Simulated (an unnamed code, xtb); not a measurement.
C5H4BNO: which of two isomers lies lower

Structure I: `Bc1ccc(C#N)o1`, a singlet. Structure II: `Bc1cocc1C#N`, a singlet. Both are isolated molecules in the gas phase, relaxed with B3LYP/def2-SVP; the shapes shown needn't be the lowest conformers.

I (Å):

```yaml
atoms:
  - { symbol: C, position_ang: [-0.7408, -1.4740, -1.7209] }
  - { symbol: C, position_ang: [0.3085, -2.3628, -1.9282] }
  - { symbol: C, position_ang: [1.4034, -1.9344, -1.1439] }
  - { symbol: C, position_ang: [0.9589, -0.7962, -0.4940] }
  - { symbol: C, position_ang: [1.6218, 0.0648, 0.4249] }
  - { symbol: B, position_ang: [-2.1569, -1.4122, -2.2808] }
  - { symbol: N, position_ang: [2.1854, 0.7515, 1.1726] }
  - { symbol: O, position_ang: [-0.3104, -0.5143, -0.8286] }
  - { symbol: H, position_ang: [-2.9079, -0.5324, -1.9527] }
  - { symbol: H, position_ang: [-2.4994, -2.2662, -3.0575] }
  - { symbol: H, position_ang: [0.2707, -3.2302, -2.5846] }
  - { symbol: H, position_ang: [2.3903, -2.3814, -1.0518] }
```

II (Å):

```xyz
12

C    -0.4195   -1.6338   -1.3427
C     0.1615   -2.8662   -1.1358
C     1.8062   -1.4495   -0.9181
C     0.6946   -0.6999   -1.1933
C     0.6497    0.7199   -1.3086
B    -1.8989   -1.3851   -1.6530
N     0.6119    1.8764   -1.4026
O     1.4789   -2.7657   -0.8839
H    -2.6461   -2.3289   -1.7293
H    -2.3193   -0.2698   -1.8197
H    -0.2513   -3.8730   -1.1417
H     2.8468   -1.1979   -0.7321
```

**Question.** Estimate which is lower in electronic energy at CCSD(T)/def2-SVP + ΔMP2/def2-TZVPP, and by roughly how much.

**Answer.** Too close to call at this level: CCSD(T)/def2-SVP + ΔMP2/def2-TZVPP gives E(II) − E(I) = −0.027 eV.

How the difference moves with the method:

```tsv
level	geometry	E(II) − E(I) (eV)	departure from the last row (eV)	job, with rough time for the two
GFN2-xTB	GFN2-xTB	+0.046	+0.073	optimisation
HF/STO-3G	GFN2-xTB	−0.010	+0.016	single point, 0.36 s
r2SCAN-D4/def2-SVP	GFN2-xTB	+0.051	+0.078	single point, 2.8 s
B3LYP/def2-SVP	B3LYP/def2-SVP	+0.049	+0.076	optimisation, 31 s
HF/def2-SVP	B3LYP/def2-SVP	−0.139	−0.112	part of the CCSD(T) run
MP2/def2-SVP	B3LYP/def2-SVP	−0.006	+0.021	part of the CCSD(T) run
CCSD(T)/def2-SVP	B3LYP/def2-SVP	−0.050	−0.023	single point
CCSD(T)/def2-SVP + ΔMP2/def2-TZVPP	B3LYP/def2-SVP	−0.027		single point, 44 s
```

As drawn, both hold the same kinds of bond in the same numbers.

The largest departure from CCSD(T)/def2-SVP + ΔMP2/def2-TZVPP is that of HF/def2-SVP, 0.112 eV. The last row adds to CCSD(T) the change of the MP2 difference between the two basis sets, here +0.023 eV.

With thermal terms from frequencies at re-optimised GFN2-xTB minima (ideal gas, soft modes damped towards free rotors, one conformer each, 298.15 K, 1 atm): the zero-point term adds −0.004 eV; ΔH is −0.028 and ΔG −0.033 eV.

The correlated steps freeze 8 core orbitals. Run with the unnamed code, xtb 6.7.1; the last row on 2 threads of Intel(R) Xeon(R) 6975P-C (Granite Rapids) on a shared host.
